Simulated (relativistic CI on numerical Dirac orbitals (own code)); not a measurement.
Calculated at this level of theory: Dirac-Coulomb-Breit CI, KLI orbitals optimised for each configuration, model QED (radiative potential, 1s self-energy scaled to tabulated hydrogen-like ionisation energies up to Z = 110 and extrapolated), unscaled Slater integrals (own radial code, finite nucleus).

Configurations in the expansion (outside the closed core [Ar] 3d10): 4s²4p⁶4d², 4s²4p⁶4d4f, 4s²4p⁵4d³, 4s²4p⁵4d²4f, 4s4p⁶4d³, 4s4p⁶4d²4f, 4s²4p⁶4f5s, 4s²4p⁶4d5s, 4s²4p⁶4d5p, 4s²4p⁵4d²5s, 4s²4p⁶4d5d, 4s²4p⁶4d5f, 4s²4p⁶5s5p, 4s²4p⁶4d5g, 4s²4p⁶4d6s, 4s4p⁶4d²5s, 4s²4p⁶4f², 4s²4p⁵4f³, 4s4p⁶4f³, 4p⁶4d⁴, 4p⁵4d⁵, 4p⁵4d⁴4f, 4s²4p⁶4f5p, 4s²4p⁵4f²5p, 4s4p⁶4f²5p, 4s²4p⁶5s², 4s²4p⁵4f5s², 4s4p⁶4f5s², 4s²4p⁶5p², 4s²4p⁵4f5p², 4s4p⁶4f5p², 4s4p⁶4d5s², 4s4p⁵4d4f5s², 4p⁶4d4f5s². Double excitations out of closed p, d and f shells are left out; levels of such configurations are missing from the list, as are those of other unlisted configurations, and high levels can miss mixing partners. These lack a partner that the ground configuration has and come out too high: 4s²4p⁵4d²5s, 4s4p⁶4d²5s.

At this charge energies of transitions that change n are usually good to better than 1 %, and those within a shell (Δn = 0) to a few per cent.

Outline of the computed level scheme of Cn LXXV. Lowest level of each configuration: 4s²4p⁶4d² ³F2 at 0.000 eV; 4s²4p⁵4d³ ³D°2 at 311.763 eV; 4s²4p⁶4d4f ³H°4 at 517.241 eV.

Some strong electric-dipole decays among the lowest 45 levels: 4s²4p⁶4d4f ³G°3 → 4s²4p⁶4d² ³F2 (1.1e+13 s⁻¹); 4s²4p⁶4d4f ³D°1 → 4s²4p⁶4d² ³P0 (8.2e+12 s⁻¹); 4s²4p⁶4d4f ³F°2 → 4s²4p⁶4d² ³F2 (7.0e+12 s⁻¹); 4s²4p⁵4d³ ³D°1 → 4s²4p⁶4d² ³F2 (4.6e+12 s⁻¹); 4s²4p⁶4d4f ³D°1 → 4s²4p⁶4d² ³F2 (1.1e+12 s⁻¹); 4s²4p⁵4d³ ³F°2 → 4s²4p⁶4d² ³F2 (8.5e+11 s⁻¹); 4s²4p⁵4d³ ³G°3 → 4s²4p⁶4d² ³F2 (7.7e+11 s⁻¹); 4s²4p⁵4d³ ³D°1 → 4s²4p⁶4d² ³P0 (6.3e+11 s⁻¹).

LS names give the leading component of a level, which can be under half, so a name can repeat, a term be missing and a line seem to break the LS rules.

Cost: the run behind this took 7.3 s on one thread of Arm Neoverse V1. The host was shared, so the time is rough.
